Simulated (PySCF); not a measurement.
These are B3LYP-D3(BJ)/def2-TZVP // PBE-D3(BJ)/def2-SVP in PySCF values and carry that method's errors. All species are isolated molecules in the gas phase. One relaxed conformer stands for a flexible species; it need not be the lowest. B3LYP has the VWN-RPA correlation part, as in Gaussian. 

Reference species: [Zn(N(CH3)2)(H)] (neutral, multiplicity 1).

```yaml
mean_distance_from_the_central_atom_to_its_bonded_neighbours: 1.675 Å
HOMO–LUMO gap: 4.90 eV
```

Changed species: [Zn(N(CH3)2)2] (0 of 2 N(CH3)2 replaced by H; the reference has 1 of 2 N(CH3)2 replaced by H).

Problem. What does the change do to the mean distance from the central atom to its bonded neighbours and HOMO–LUMO gap?

Solution. the mean distance from the central atom to its bonded neighbours increases by 0.138 Å, to 1.813 Å; the HOMO–LUMO gap rises by 0.10 eV, to 5.00 eV.
